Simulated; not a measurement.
Reactions of CH₅ClOSSi (`CO[SiH](S)Cl`).

Isolated molecules relaxed with PBE0-D4/def2-TZVP; ΔE leaves out vibrations. CBS: MP2 limit from def2 TZ/QZ plus the TZ coupled-cluster correction, frozen cores. This one scheme is used for every species. Functionals use def2-TZVPP. Elements past krypton have def2 core potentials. For In, Se, Sn outer-core shells are correlated without core-valence functions, which leaves a few kJ/mol of doubt a bond. Scalar relativity is left out up to krypton. Each species was taken in one conformer, which may not be the lowest.

```json
{"reaction": "`CO[SiH](S)Cl` + `C[Si]S` → `CO[SiH](C)Cl` + `S[Si]S`", "B2PLYP (kJ/mol)": "-51"}
{"reaction": "`CO[SiH](S)Cl` + `C[O][Al]([Cl])[Cl]` → `S[SiH](Cl)Cl` + `C[O][Al]([Cl])[O]C`", "B2PLYP (kJ/mol)": "37"}
{"reaction": "`CO[SiH](S)Cl` + NH₃ → `N[SiH](S)Cl` + CH₃OH", "B2PLYP (kJ/mol)": "40"}
{"reaction": "`CO[SiH](S)Cl` + `[SiH3]C[SiH2][SeH]` → `CO[SiH]([SiH3])S` + `ClC[SiH2][SeH]`", "B2PLYP (kJ/mol)": "177"}
{"reaction": "`CO[SiH](S)Cl` + `OC(F)CF` → `CO[Si](F)(S)Cl` + `CC(O)F`", "B2PLYP (kJ/mol)": "-242"}
{"reaction": "`CO[SiH](S)Cl` + `N=CCO` → `O[SiH](S)Cl` + `COCC=N`", "B2PLYP (kJ/mol)": "4"}
{"reaction": "`CO[SiH](S)Cl` + `C[O][Sn][CH3]` → `C[SiH](S)Cl` + `C[O][Sn][O]C`", "B2PLYP (kJ/mol)": "-3"}
{"reaction": "`CO[SiH](S)Cl` + `[CH3][SnH3]` → `C[CH2][SnH3]` + `O[SiH](S)Cl`", "B2PLYP (kJ/mol)": "-41"}
{"reaction": "`CO[SiH](S)Cl` + `[F][InH][SiH3]` → `[CH3][In]([F])[SiH3]` + `O[SiH](S)Cl`", "B2PLYP (kJ/mol)": "-88"}
{"reaction": "`CO[SiH](S)Cl` + `CO[SiH](Cl)SC` → `CO[Si](S)(Cl)Cl` + `CO[SiH2]SC`", "B2PLYP (kJ/mol)": "4"}
```

Problem. Give the CCSD(T)/CBS values in the same order. (Best estimate.)

Solution. Computed: -49, 39, 40, 181, -246, 3, -1, -47, -92, 3 kJ/mol.

Largest T1 diagnostic: 0.017, for `C[O][Sn][O]C`.

Wall times of runs on species here (4 to 13 atoms): PBE0-D4/def2-TZVPP single point (29 runs), 0.46 to 14 s each on 2 to 4 threads, plus one NVIDIA H100 GPU for 5 of the runs; PBE0-D4/def2-TZVP vibrational analysis (23 runs), 7.5 s to 10 min each on 2 to 4 threads, plus one NVIDIA H100 GPU for 3 of the runs. They ran on various AMD EPYC, Arm Neoverse and Intel Xeon processors (where recorded). Some hosts and some GPUs were shared, so the times are rough. The program was a development build.
